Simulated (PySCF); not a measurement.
Ga(F)2(Cl)(NH3) (ClF2GaH3N), SMILES N.[F][Ga]([F])[Cl] (of its parts, which are bonded in the computed structure), neutral, multiplicity 1.

Geometry optimised at PBE0-D3(BJ)/def2-SVP. The structure was generated by enumeration; whether it is a known compound was not checked.

All values below come from PBE0-D3(BJ)/def2-SVP in PySCF.

Frequencies are harmonic and unscaled.

Computed harmonic wavenumbers and intensities:
| mode | ν (cm⁻¹) | IR (km/mol) | Raman (Å⁴/amu) | depolarisation | moving atoms (share of kinetic energy) |
|---|---|---|---|---|---|
| 1 | 108 | 6.4 | 0.7 | 0.75 | N 40 %, Cl 22 %, H 22 %, F 8 %, Ga 8 % |
| 2 | 116 | 5.0 | 0.4 | 0.75 | F 46 %, N 28 %, H 20 % |
| 3 | 136 | 0.4 | 0.2 | 0.75 | H 88 % |
| 4 | 150 | 6.1 | 1.0 | 0.75 | F 48 %, Cl 24 %, Ga 17 %, H 12 % |
| 5 | 187 | 24.3 | 0.9 | 0.70 | F 77 %, Ga 13 %, Cl 8 % |
| 6 | 202 | 62.1 | 0.5 | 0.75 | F 56 %, Ga 31 % |
| 7 | 414 | 6.6 | 3.6 | 0.06 | N 58 %, Ga 15 %, H 15 %, Cl 12 % |
| 8 | 418 | 40.4 | 2.9 | 0.30 | Cl 58 %, Ga 28 % |
| 9 | 648 | 12.2 | 0.9 | 0.75 | H 73 %, N 16 %, F 10 % |
| 10 | 651 | 16.3 | 1.8 | 0.35 | H 63 %, F 23 %, N 13 % |
| 11 | 685 | 108.9 | 3.5 | 0.04 | F 63 %, H 17 %, Ga 17 % |
| 12 | 726 | 106.1 | 0.7 | 0.75 | F 64 %, Ga 28 % |
| 13 | 1205 | 207.7 | 0.0 | – | H 82 %, N 18 % |
| 14 | 1613 | 28.0 | 5.8 | 0.75 | H 95 % |
| 15 | 1616 | 29.7 | 6.3 | 0.74 | H 95 % |
| 16 | 3489 | 32.0 | 78.8 | 0.00 | H 98 % |
| 17 | 3622 | 83.7 | 37.3 | 0.75 | H 92 %, N 8 % |
| 18 | 3627 | 77.1 | 32.5 | 0.75 | H 92 %, N 8 % |
